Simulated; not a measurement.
A set of 12 reactions (substitution), with CCSD(T)/CBS values in kJ/mol:

```
                                                           reaction     ΔE
              `CB1CN1` + `CN[SiH](N)F` → `CN(C)[SiH](N)F` + `B1CN1`   76.5
                         `NC[SiH2]S` + H₂Se → `S[SiH2]C[SeH]` + NH₃  -47.3
                            `O=CC#CF` + `N#CO` → `N#COC=O` + `C#CF`  -10.5
       `CC(C)C(C)S` + `[OH][GeH2][F]` → `CC(C)[O][GeH2][F]` + `CCS`   34.3
            `CC(C)CC(=O)O` + `O[SiH3]` → `CC(C)O[SiH3]` + `CC(=O)O`   33.4
                     `NBOCN` + `[OH][InH2]` → `NC[O][InH2]` + `NBO`   -9.7
     `BCB(C)F` + `[OH][Y]([OH])[OH]` → `C[O][Y]([OH])[OH]` + `BCBF`  109.9
                                `BNCOC` + H₂Te → `BNC[TeH]` + CH₃OH  -23.5
                             `C=C(C)C` + H₂Te → `C=C(C)[TeH]` + CH₄   -8.7
`B[Se]CC` + `O[SiH](F)[O][GeH3]` → `CO[SiH](F)[O][GeH3]` + `B[Se]C`   60.8
            `C[SiH2]SC#N` + `SB(Cl)Cl` → `CSB(Cl)Cl` + `N#CS[SiH3]`   55.9
               `COC(=N)O` + `[SH][SbH2]` → `C[S][SbH2]` + `N=C(O)O`  -25.7
```

Isolated molecules relaxed with PBE0-D4/def2-TZVP; ΔE leaves out vibrations. CBS: MP2 limit from def2 TZ/QZ plus the TZ coupled-cluster correction, frozen cores. This one scheme is used for every species. DFT in def2-TZVPP. Elements past krypton have def2 core potentials. For Ge, In, Sb, Se, Te, Y outer-core shells are correlated without core-valence functions, which leaves a few kJ/mol of doubt a bond. Scalar relativity is left out up to krypton. Each species was taken in one conformer, which may not be the lowest.

Give the mean, mean absolute and largest difference (level minus CCSD(T)/CBS, kJ/mol) for: PBE-D4, PBE0-D4, ωB97X-V, B2PLYP, PBE, r2SCAN, PBE0, HF/def2-TZVPP, SCS-MP2/def2-TZVPP, CCSD/def2-TZVPP, HF/def2-QZVPP, MP2/def2-QZVPP, HF/CBS(def2), MP2/CBS(def2). (Best estimate.)

Computed: 
```csv
level,mean,mean absolute,largest
PBE-D4,-1.1,4.0,-8.2
PBE0-D4,1.0,3.9,7.3
ωB97X-V,0.6,6.5,15.8
B2PLYP,-0.9,4.9,-11.3
PBE,-0.8,5.8,-12.8
r2SCAN,0.5,4.8,9.7
PBE0,1.3,5.5,10.2
HF/def2-TZVPP,0.3,13.5,26.2
SCS-MP2/def2-TZVPP,-0.8,1.9,-7.0
CCSD/def2-TZVPP,1.3,4.1,11.4
HF/def2-QZVPP,0.0,13.6,-26.3
MP2/def2-QZVPP,0.1,4.3,9.1
HF/CBS(def2),0.0,13.6,-26.3
MP2/CBS(def2),-0.1,5.4,9.8
```

The largest T1 diagnostic in the set is 0.017, for `[OH][InH2]` (customary mark 0.02).

CCSD(T)/CBS is a level of theory with its own doubt, and the functionals carry their triple-zeta basis error, so these figures describe this set and don't rank the functionals.

Wall times of runs on species here (3 to 18 atoms): PBE-D4/def2-TZVPP single point (47 runs), 0.3 to 11 s each on 2 to 4 threads, plus one NVIDIA H100 GPU for 4 of the runs; wB97X-V/def2-TZVPP single point (47 runs), 0.75 to 35 s each on 2 to 4 threads, plus one NVIDIA H100 GPU for 4 of the runs; PBE0-D4/def2-TZVP relaxation (47 runs), 0.85 s to 1.9 min each on 2 to 4 threads, plus one NVIDIA H100 GPU for 5 of the runs; PBE0-D4/def2-TZVP vibrational analysis (35 runs), 1.5 s to 4.1 min each on 2 to 4 threads, plus one NVIDIA H100 GPU for 2 of the runs. They ran on various AMD EPYC, Arm Neoverse and Intel Xeon processors (where recorded). Some hosts and some GPUs were shared, so the times are rough. The program was a development build.
